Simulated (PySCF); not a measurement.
The aim was a calculation of CH₃, doublet, geometry from GFN2-xTB with PBE/def2-TZVP (PySCF).

The PySCF input:
```python
from pyscf import gto, scf, dft

mol = gto.Mole()
mol.atom = '''
    C    -0.000000    0.000000    0.000000
    H     1.045644   -0.214482    0.001006
    H    -0.708566   -0.798311   -0.002877
    H    -0.337078    1.012793    0.001871
'''
mol.basis = 'def2-tzvp'
mol.charge = 0
mol.spin = 1
mol.verbose = 5
mol.build()

mf = dft.RKS(mol)
mf.xc = 'pbe'
mf.kernel()
```

What the program printed (banner, timings and long lists left out):

```
PySCF version 2.14.0

[INPUT] verbose = 5
[INPUT] max_memory = 4000
[INPUT] num. atoms = 4
[INPUT] num. electrons = 9
[INPUT] charge = 0
[INPUT] spin (= nelec alpha-beta = 2S) = 1
[INPUT] symmetry False subgroup None
[INPUT] Mole.unit = angstrom
[INPUT] Symbol           X                Y                Z      unit          X                Y                Z       unit  Magmom
[...]
[INPUT] ---------------- BASIS SET ----------------
[INPUT] l, kappa, [nprim/nctr], expnt,             c_1 c_2 ...
[INPUT] C
[...]
                                2035.233368       0.0017232738252
                                463.22562359      0.0089255715314
                                131.20019598      0.035727984502
                                42.853015891      0.11076259931
                                15.584185766      0.24295627626
[...]
                                2.5764896527      0.23744968655
[...]
                                7.9582622826      0.035864109092
                                2.3780826883      0.14215873329
                                0.81433208183     0.34270471845
[...]
[INPUT] H
[...]
                                5.1235746         0.045021094
                                1.1646626         0.20189726
[...]
nuclear repulsion = 9.7822795219032
number of shells = 23
number of NR pGTOs = 70
number of NR cGTOs = 49
basis = def2-tzvp
ecp = {}

******** <class 'pyscf.dft.roks.ROKS'> ********
method = ROKS
initial guess = minao
damping factor = 0
level_shift factor = 0
DIIS = <class 'pyscf.scf.diis.CDIIS'>
diis_start_cycle = 1
diis_space = 8
diis_damp = 0
SCF conv_tol = 1e-09
SCF conv_tol_grad = None
SCF max_cycles = 50
direct_scf = True
direct_scf_tol = 1e-13
num. doubly occ = 4  num. singly occ = 1
XC library pyscf.dft.libxc version 7.1.2
    S. Lehtola, C. Steigemann, M. J. T. Oliveira, and M. A. L. Marques,  SoftwareX 7, 1–5 (2018)
XC functionals = pbe
    J. P. Perdew, K. Burke, and M. Ernzerhof,  Phys. Rev. Lett. 77, 3865 (1996)
    J. P. Perdew, K. Burke, and M. Ernzerhof,  Phys. Rev. Lett. 78, 1396 (1997)
    J. P. Perdew, K. Burke, and M. Ernzerhof,  Phys. Rev. Lett. 77, 3865 (1996)
    J. P. Perdew, K. Burke, and M. Ernzerhof,  Phys. Rev. Lett. 78, 1396 (1997)
radial grids:
    Treutler-Ahlrichs [JCP 102, 346 (1995); DOI:10.1063/1.469408] (M4) radial grids

becke partition: Becke, JCP 88, 2547 (1988); DOI:10.1063/1.454033
pruning grids: <function nwchem_prune>
grids dens level: 3
symmetrized grids: False
[...]
cycle= 6 E= -39.785612186361  delta_E= -1.21e-09  |g|= 1.78e-06  |ddm|= 4.51e-05
[...]
                  Roothaan           | alpha              | beta
  Highest 2-occ = -0.373424648128427 | -0.379212007305257 | -0.367636564985467
  Lowest 0-occ =  0.0496440420611926 | 0.0437574430209932 | 0.0555308861467878
  1-occ =         -0.150611814096962 | -0.195833967941794 | -0.105388809790905
  Roothaan mo_energy =
[-9.88544501 -0.60607566 -0.3734249  -0.37342465 -0.15061181  0.04964404
  0.10780111  0.10780174  0.18621463  0.1862155   0.22582016  0.22721026
  0.42534373  0.45321237  0.4532129   0.59017074  0.59017095  0.83439919
  0.85524805  0.85524851  1.28428754  1.3510322   1.41710043  1.4751574
  1.47515773  1.73115311  1.78227351  1.7822738   1.89625341  1.97099238
  1.97099297  2.30748059  2.30748102  2.50904382  2.50904404  2.51491413
  2.87430242  2.87430249  3.09921157  3.10187267  3.1018729   3.1370462
  3.13704657  3.39099563  3.55963051  4.01868628  4.01868701  4.43655403
 21.71704859]
nelec by numeric integration = [4.99999993 3.99999994]
E1 = -71.85557677698128  E2 = 22.287685068716428  Ecoul = 28.72313989727362  Exc = -6.435454828557193
cycle= 7 E= -39.7856121863617  delta_E= -6.68e-13  |g|= 2.75e-07  |ddm|= 1.44e-06
[...]
                  Roothaan           | alpha              | beta
  Highest 2-occ = -0.373424544696909 |  -0.37921226239577 | -0.367636826998044
  Lowest 0-occ =  0.0496440762896846 | 0.0437573558839259 | 0.0555307966954222
  1-occ =         -0.150611671923581 | -0.195834233911005 | -0.105389119209156
  Roothaan mo_energy =
[-9.88544473 -0.60607553 -0.37342479 -0.37342454 -0.15061167  0.04964408
  0.10780115  0.10780178  0.18621466  0.18621553  0.22582022  0.2272103
  0.42534378  0.45321244  0.45321297  0.59017083  0.59017104  0.83439927
  0.85524811  0.85524858  1.28428765  1.35103234  1.41710048  1.47515752
  1.47515785  1.73115318  1.78227358  1.78227387  1.89625347  1.97099244
  1.97099303  2.30748066  2.30748109  2.50904391  2.50904412  2.51491424
  2.87430259  2.87430266  3.09921169  3.10187279  3.10187301  3.13704633
  3.1370467   3.39099576  3.55963063  4.0186864   4.01868713  4.43655415
 21.71704884]
nelec by numeric integration = [4.99999993 3.99999994]
E1 = -71.85557502752823  E2 = 22.2876833192633  Ecoul = 28.72313791621792  Exc = -6.435454596954619
Extra cycle  E= -39.7856121863617  delta_E= -7.11e-14  |g|= 3.72e-07  |ddm|= 3.18e-07
converged SCF energy = -39.7856121863617
```

### Question
What went wrong, and how is it mended?

### Answer
A restricted method was typed for an open shell. The run ends without an error, but with the result of another method (restricted open-shell): -39.78561 Eh against -39.78733 Eh for the correct input (1.08 kcal/mol). Mend: use the unrestricted one.
```diff
-mf = dft.RKS(mol)
+mf = dft.UKS(mol)
 mf.xc = 'pbe'
```
